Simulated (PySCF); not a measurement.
Compound: Si(tBu)H3, C4H12Si.
Z-matrix (Å and degrees, PBE0-D3(BJ)/def2-SVP geometry), rows numbered from 1:
```
Si
C   1  1.9054
C   2  1.5308  1  109.17
C   2  1.5314  1  108.92  3  -120.02
C   2  1.5311  1  108.92  3   120.08
H   3  1.1047  2  110.33  1   179.66
H   3  1.1019  2  111.89  1   -60.84
H   3  1.1023  2  111.96  1    60.21
H   4  1.1020  2  111.88  1    60.91
H   4  1.1021  2  111.94  1   -60.16
H   4  1.1047  2  110.33  1  -179.66
H   5  1.1020  2  111.90  1    60.32
H   5  1.1019  2  111.88  1   -60.73
H   5  1.1046  2  110.30  1   179.77
H   1  1.4975  2  110.27  3   177.70
H   1  1.4975  2  110.53  3    57.72
H   1  1.4975  2  110.47  3   -62.34
```

The closed-shell ground state was solved at several levels (PySCF, density fitting, gas phase, non-relativistic).

```csv
level,basis functions,HOMO (eV),LUMO (eV),gap (eV),dipole (D)
B3LYP/pcSseg-1,152,-7.74,0.58,8.32,0.77
PBE0/pcSseg-1,152,-7.93,0.81,8.74,0.80
```

Problem. What might wB97X-D/def2-SVPD (200 basis functions) give for the same quantities?

Solution. HOMO -9.72 eV, LUMO 2.06 eV, gap 11.78 eV, dipole 0.78 D.

Problem. Over all these levels, which gives the widest orbital gap and which the narrowest?

Solution. wB97X-D/def2-SVPD (range-separated hybrid) has the widest, 11.78 eV, and B3LYP/pcSseg-1 (global hybrid, 20 % exact exchange) the narrowest, 8.32 eV. Functional and basis both differ between the two, so the spread mixes both effects.

Problem. How far do the dipole and the HOMO energy spread over the levels?

Solution. The dipole runs from 0.77 to 0.80 D (mean 0.79 D) and the HOMO from -9.72 to -7.74 eV.

Wall time of the runs with 17 atoms in the input: B3LYP/pcSseg-1 NMR shielding, 16 s; PBE0/pcSseg-1 NMR shielding, 23 s; TDDFT wB97X-D/def2-SVPD, 47 s. They ran on one thread of Arm Neoverse V1. The times give a sense of scale, and aren't a controlled comparison. The hosts were shared, so the times are rough.
